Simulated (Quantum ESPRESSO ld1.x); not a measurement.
Results of a calculation; reference values are marked as such.
Species: Pd2+. Configuration: [Kr] 4d8. Code: ld1.x of Quantum ESPRESSO 7.5. Model: scalar-relativistic Kohn-Sham, LDA (Slater exchange, VWN5 correlation), spin-polarised, spherical densities, point nucleus; open shells are filled with parallel spins first.

Normalised radial functions P(r) = r R(r), r in bohr:

r	3d down	4p up
0.002782	0.0001	0.0044
0.003622	0.0001	0.0070
0.004717	0.0003	0.0112
0.006142	0.0006	0.0178
0.008062	0.0013	0.0285
0.0105	0.0028	0.0446
0.01367	0.0057	0.0687
0.01794	0.0120	0.1051
0.02336	0.0241	0.1541
0.03042	0.0475	0.2173
0.03993	0.0929	0.2926
0.05199	0.1719	0.3612
0.0677	0.3042	0.3978
0.08816	0.5088	0.3621
0.1157	0.8036	0.2087
0.1507	1.1480	-0.0598
0.1962	1.4774	-0.3782
0.2575	1.6806	-0.5965
0.3353	1.6373	-0.5222
0.4366	1.3379	-0.1024
0.5731	0.8714	0.5276
0.7463	0.4426	1.0080
0.9718	0.1639	1.1102
1.265	0.0412	0.8587
1.661	0.0060	0.4749
2.163	0.0005	0.1913
2.816	0.0000	0.0522
3.696	0.0000	0.0082
4.813	0.0000	0.0007

3d down: eigenvalue -351.25 eV, 0 radial nodes, <r> = 0.358 bohr, 90 % of the charge inside 0.567 bohr. 4p up: eigenvalue -76.875 eV, 2 radial nodes at r = 0.143, 0.458 bohr, <r> = 1.03 bohr, 90 % of the charge inside 1.53 bohr.

The run behind this needed 1.8 s (wall time) on one thread (processor not recorded).
